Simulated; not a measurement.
Input:

Input:
```yaml
crystal:
  periodic: [false, false, false]
  atoms:
    - {symbol: C, position_ang: [-1.20549120, -0.27413528, -0.01142588]}
    - {symbol: C, position_ang: [0.10214563, 0.02322847, 0.00096816]}
    - {symbol: C, position_ang: [1.29544689, 0.29459169, 0.01227850]}
    - {symbol: H, position_ang: [-1.60592350, -1.04784115, 0.64194216]}
    - {symbol: H, position_ang: [-1.88926277, 0.25301671, -0.67507022]}
    - {symbol: H, position_ang: [2.34257840, 0.53271512, 0.02220342]}
basis:
  gaussian:
    orbitals: def2-TZVP
hamiltonian:
  xc: {name: PBE0}
total_charge: 1
relax: {f_tol: 0.003, max_steps: 100}
```

Question: Predict the final energy.

Answer: -115.57552 Eh (PBE0/def2-TZVP). The basis has 111 functions.

It need not be the lowest isomer of its formula.
